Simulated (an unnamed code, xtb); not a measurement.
Isomers of C3H10GeO2 in order of energy

6 gas-phase structures of C3H10GeO2, from a drawn sample of its isomers (lower ones may exist). Each was relaxed with GFN2-xTB; where two conformers were screened, the lower at r2SCAN-D4/def2-SVP is listed:

A. `CO[C@H](C)[O][GeH3]`, a singlet
B. `CO[CH2][GeH2][O]C`, a singlet
C. `C[O][GeH]([CH3])[O]C`, a singlet
D. `CC[O][GeH2][O]C`, a singlet
E. `CCOC[O][GeH3]`, a singlet
F. `COCC[O][GeH3]`, a singlet

Problem. Which do you expect lowest at r2SCAN-D4/def2-SVP, and how would the others follow?

Solution. Calculated order at r2SCAN-D4/def2-SVP: C (0.000), D (0.256), A (0.698), E (0.787), F (1.175), B (1.401) eV.

Energies above the lowest of each column, in eV; the last columns are at PBE-D3(BJ)/def2-SVP geometries and were run for some of them only (a dash: not run or not comparable):

```csv
structure,GFN2-xTB,HF/STO-3G,r2SCAN-D4/def2-SVP,PBE-D3(BJ)/def2-SVP,CCSD(T)/def2-SVP + ΔMP2/def2-TZVPP
C,0.227,0.000,0.000,0.000,0.000
D,0.000,0.262,0.256,0.207,0.308
A,0.084,0.316,0.698,0.684,0.955
E,0.226,0.378,0.787,0.748,–
F,0.435,0.762,1.175,–,–
B,1.074,0.918,1.401,–,–
```

CCSD(T)/def2-SVP + ΔMP2/def2-TZVPP puts C lowest of those it was run on; GFN2-xTB picks D. Flexible structures stand in one conformer each, not always the lowest. Frequencies (GFN2-xTB) were run for A, C, D alone. The ΔMP2 step shifts differences by up to 0.263 eV, which makes them less sure. ΔMP2 is the change of the MP2 energy from the smaller to the larger basis.

Over these structures GFN2-xTB departs from r2SCAN-D4/def2-SVP by 0.260 eV on average once a common shift is removed. The r2SCAN-D4/def2-SVP energy: about 2.2 s on a shared host (unnamed code).

Hardware for the timed runs behind this: 4 threads of Arm Neoverse V2. The machines were shared, and the unnamed code was a development build.
